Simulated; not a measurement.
A set of 12 reactions (redistribution), with CCSD(T)/CBS values in kJ/mol:

```tsv
reaction	ΔE
`[CH3][AlH][BH]O` + `ClBC1CO1` → `[CH3][Al]([Cl])[BH]O` + `BC1CO1`	-88.7
`O[SiH2]F` + `[CH3][AlH][SnH2][OH]` → `[CH3][AlH][SiH2]F` + `[OH][SnH2][OH]`	137.0
`[BH2][AlH][CH3]` + `CN1B[SiH2]1` → `BN1B[SiH2]1` + `[CH3][AlH][CH3]`	-183.2
`O[Si@H](Cl)C[Si@@H](O)F` + `C[S][GeH2][Cl]` → `O[SiH](Cl)[S][GeH2][Cl]` + `CC[SiH](O)F`	-45.1
`[CH3][GeH]([F])[Br]` + `[OH][InH][OH]` → `[CH3][GeH]([OH])[F]` + `[OH][InH][Br]`	-60.0
`N#[C][Ge]([F])([Cl])[Cl]` + `[CH3][In]([Cl])[I]` → `[F][Ge]([Cl])([Cl])[I]` + `[CH3][In]([Cl])[C]#N`	35.7
`CS[SiH2][SiH3]` + `C[BH][AlH2]` → `CB[SiH2]SC` + `[AlH2][SiH3]`	-21.2
`[OH][Ga]([SH])[Cl]` + `[F][Sc]([Cl])[O][SiH3]` → `[OH][Ga]([SH])[O][SiH3]` + `[F][Sc]([Cl])[Cl]`	36.7
`[SeH][SeH]` + `[CH3][GeH2][SiH2]P` → `[CH3][GeH2][SeH]` + `P[SiH2][SeH]`	-108.9
`CBI` + `C=[N][GeH]([F])[Cl]` → `C=NBI` + `[CH3][GeH]([F])[Cl]`	-83.3
`[OH][GeH]([OH])[GeH3]` + `O[SiH2][SiH2]O[SiH3]` → `[OH][GeH]([OH])[O][SiH3]` + `O[SiH2][SiH2][GeH3]`	26.1
`C[SiH]([AlH2])N[SiH3]` + `CCCBS` → `CCC[BH][AlH2]` + `C[SiH](S)N[SiH3]`	63.1
```

Program: an electronic-structure code. Geometries: PBE0-D4/def2-TZVP. ΔE: electronic, gas phase. CBS: MP2 limit from def2 TZ/QZ plus the TZ coupled-cluster correction, frozen cores. This one scheme is used for every species. DFT in def2-TZVPP. B3LYP here is the variant with VWN-RPA as its local correlation; programs differ in this. def2 core potentials past Kr. For Br, Ga, Ge, I, In, Sc, Se, Sn outer-core shells are correlated without core-valence functions, which leaves a few kJ/mol of doubt a bond. Scalar relativity is left out up to krypton. Each species was taken in one conformer, which may not be the lowest. Close contacts that the SMILES don't draw, and that count in the energies: H···Al 2.00 Å in `C[SiH]([AlH2])N[SiH3]`.

(1) Give the mean, mean absolute and largest difference (level minus CCSD(T)/CBS, kJ/mol) for: PBE-D4, PBE0-D4, B3LYP-D4, ωB97X-V, PBE, r2SCAN, HF/def2-TZVPP, MP2/def2-TZVPP, SCS-MP2/def2-TZVPP, CCSD/def2-TZVPP, CCSD(T)/def2-TZVPP, SCS-MP2/def2-QZVPP, HF/CBS(def2), MP2/CBS(def2). (Best estimate.)

The largest T1 diagnostic in the set is 0.017, for `[OH][InH][OH]` (customary mark 0.02).

CCSD(T)/CBS is a level of theory with its own doubt, and the functionals carry their triple-zeta basis error, so these figures describe this set and don't rank the functionals.

## Answers

(1) The calculation gave: 
```csv
level,mean,mean absolute,largest
PBE-D4,2.4,7.9,16.9
PBE0-D4,0.8,4.1,10.2
B3LYP-D4,0.5,3.4,11.5
ωB97X-V,-0.3,2.4,-6.6
PBE,2.3,7.8,16.4
r2SCAN,-0.2,2.9,-9.7
HF/def2-TZVPP,-4.2,8.7,-25.7
MP2/def2-TZVPP,-1.2,3.3,-8.9
SCS-MP2/def2-TZVPP,-0.8,2.2,-4.6
CCSD/def2-TZVPP,-0.4,2.1,-4.7
CCSD(T)/def2-TZVPP,0.1,2.2,-5.1
SCS-MP2/def2-QZVPP,-1.0,2.4,-5.3
HF/CBS(def2),-4.3,8.9,-26.9
MP2/CBS(def2),-1.3,3.7,-11.2
```

Wall-clock times of runs on species here (4 to 15 atoms): PBE-D4/def2-TZVPP single point (48 runs), 1.1 to 17 s each on 2 to 4 threads, plus one NVIDIA H100 GPU for 4 of the runs; CCSD(T)/def2-QZVPP single point (4 runs), 3.9 to 22 s each on one NVIDIA H100 GPU, with 2 threads; MP2/def2-QZVPP single point (44 runs), 3.3 s to 1.9 min each on 2 to 4 threads, plus one NVIDIA H100 GPU for 8 of the runs; PBE0-D4/def2-TZVP vibrational analysis (35 runs), 17 s to 4.3 min each on 2 to 4 threads, plus one NVIDIA H100 GPU for 3 of the runs. They ran on various AMD EPYC, Arm Neoverse and Intel Xeon processors (where recorded). Some hosts and some GPUs were shared with other jobs. The program was a development build.
